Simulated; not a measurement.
All-electron atom: Cm in [Rn] 5f7 6d1 7s2 (the NIST ground configuration).

Calculated with a radial shooting solver on a logarithmic mesh with Libxc functionals: Dirac Kohn-Sham, PBE, spin-unpolarised, spherical densities, point nucleus; open shells fill j = l - 1/2 first.

Energy parts (eV):
total: -853527.15
kinetic: 1074981.53
electron-nucleus: -2230384.92
Hartree: 315987.75
exchange-correlation: -14111.51

Orbitals (lengths in bohr, moments of r in powers of bohr; r(max) is where P^2 peaks):
| orbital | occ. | eigenvalue (eV) | <r^2> | r(max) | <r> | <1/r> | small-component weight |
|---|---|---|---|---|---|---|---|
| 1s1/2 | 2 | -128641.8 | 0.0002309 | 0.007484 | 0.01278 | 133.4 | 1.41e-01 |
| 2s1/2 | 2 | -24421.09 | 0.003379 | 0.04538 | 0.05281 | 34.02 | 3.36e-02 |
| 2p1/2 | 2 | -23569.77 | 0.002308 | 0.03200 | 0.04253 | 33.86 | 3.37e-02 |
| 2p3/2 | 4 | -18825.15 | 0.003469 | 0.04148 | 0.05334 | 23.94 | 2.79e-02 |
| 3s1/2 | 2 | -6249.948 | 0.02191 | 0.1284 | 0.1378 | 12.30 | 1.16e-02 |
| 3p1/2 | 2 | -5864.942 | 0.01961 | 0.1186 | 0.1292 | 12.17 | 1.15e-02 |
| 3p3/2 | 4 | -4759.325 | 0.02568 | 0.1373 | 0.1486 | 9.546 | 9.84e-03 |
| 3d3/2 | 4 | -4164.131 | 0.01916 | 0.1053 | 0.1278 | 9.450 | 9.74e-03 |
| 3d5/2 | 6 | -3945.690 | 0.02076 | 0.1102 | 0.1334 | 8.946 | 9.33e-03 |
| 4s1/2 | 2 | -1633.841 | 0.1007 | 0.2853 | 0.2984 | 5.272 | 4.28e-03 |
| 4p1/2 | 2 | -1458.580 | 0.09996 | 0.2809 | 0.2961 | 5.152 | 4.17e-03 |
| 4p3/2 | 4 | -1164.138 | 0.1265 | 0.3167 | 0.3337 | 4.251 | 3.52e-03 |
| 4d3/2 | 4 | -889.6354 | 0.1245 | 0.3038 | 0.3287 | 4.075 | 3.30e-03 |
| 4d5/2 | 6 | -836.3622 | 0.1327 | 0.3139 | 0.3397 | 3.898 | 3.15e-03 |
| 4f5/2 | 6 | -474.9582 | 0.1232 | 0.2643 | 0.3250 | 3.647 | 2.81e-03 |
| 4f7/2 | 8 | -460.5758 | 0.1271 | 0.2686 | 0.3304 | 3.580 | 2.75e-03 |
| 5s1/2 | 2 | -371.5266 | 0.4211 | 0.5861 | 0.6137 | 2.368 | 1.43e-03 |
| 5p1/2 | 2 | -301.4239 | 0.4533 | 0.6006 | 0.6353 | 2.253 | 1.33e-03 |
| 5p3/2 | 4 | -228.1709 | 0.5739 | 0.6733 | 0.7150 | 1.914 | 1.10e-03 |
| 5d3/2 | 4 | -126.2194 | 0.7087 | 0.7193 | 0.7900 | 1.694 | 8.92e-04 |
| 5d5/2 | 6 | -115.2977 | 0.7593 | 0.7424 | 0.8176 | 1.625 | 8.40e-04 |
| 5f5/2 | 6 | -6.8931 | 1.852 | 0.9115 | 1.223 | 1.099 | 4.16e-04 |
| 5f7/2 | 1 | -5.5145 | 2.003 | 0.9299 | 1.266 | 1.066 | 3.95e-04 |
| 6s1/2 | 2 | -55.2885 | 2.033 | 1.235 | 1.348 | 0.9956 | 3.51e-04 |
| 6p1/2 | 2 | -34.6372 | 2.549 | 1.342 | 1.505 | 0.8814 | 2.80e-04 |
| 6p3/2 | 4 | -22.8393 | 3.510 | 1.545 | 1.763 | 0.7332 | 2.03e-04 |
| 6d3/2 | 1 | -2.2305 | 11.67 | 2.188 | 3.088 | 0.4273 | 6.68e-05 |
| 6d5/2 | 0 | -1.6784 | 14.16 | 2.342 | 3.387 | 0.3908 | 5.54e-05 |
| 7s1/2 | 2 | -4.4468 | 16.83 | 3.264 | 3.850 | 0.3259 | 3.90e-05 |

The highest occupied level is 6d3/2 at -2.230 eV. The density falls to 0.001 e/bohr^3 at r = 5.21 bohr. Summed over all electrons, <r^2> = 97.44 bohr^2, which gives a Langevin (diamagnetic) susceptibility term of -77.2 x 10^-6 cm^3/mol.

Run time: the calculation behind this took 0.26 s on one thread (processor not recorded).
